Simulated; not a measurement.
Reactions of `CC1=N[SiH2]1`.

Program: an electronic-structure code. Geometries: PBE0-D4/def2-TZVP. ΔE: electronic, gas phase. CCSD(T)/CBS is the MP2 limit (def2-TZVPP, def2-QZVPP) plus CCSD(T) − MP2 in def2-TZVPP, frozen cores. This one scheme is used for every species, atoms too. Open shells (•) are unrestricted, without spin–orbit coupling. Spin–orbit coupling would lower the free atoms: a little for C, Si. One conformer a species, not always the lowest.

```tsv
reaction	CCSD(T)/def2-SVP (kJ/mol)
`CC1=N[SiH2]1` + HCl → `ClC1=N[SiH2]1` + CH₄	27
`CC1=N[SiH2]1` → `C1=C[SiH2]N1`	-34
`CC1=N[SiH2]1` → `C=C1N[SiH2]1`	50
`CC1=N[SiH2]1` + H–F → `FC1=N[SiH2]1` + CH₄	21
`CC1=N[SiH2]1` → `[SiH3]C1=NC1`	68
`CC1=N[SiH2]1` → `C#CN[SiH3]`	32
`CC1=N[SiH2]1` → `NC#C[SiH3]`	34
`CC1=N[SiH2]1` → `N=C=C[SiH3]`	-7
`CC1=N[SiH2]1` → 2 C• + 5 H• + N• + Si•	3156
`CC1=N[SiH2]1` → `C1=NC[SiH2]1`	26
```

Task: Give the CCSD(T)/CBS values in the same order. (Estimate.)

Result: the program gave: 24, -52, 37, 41, 86, 27, 33, -2, 3355, 24 kJ/mol.

Largest T1 diagnostic: 0.016, for `FC1=N[SiH2]1`.

Wall times of runs on species here: PBE0-D4/def2-TZVP vibrational analysis (13 runs), 1.2 s to 3.4 min each. They ran on 2 threads of various AMD EPYC, Arm Neoverse and Intel Xeon processors (where recorded). Some shared hosts; development build.
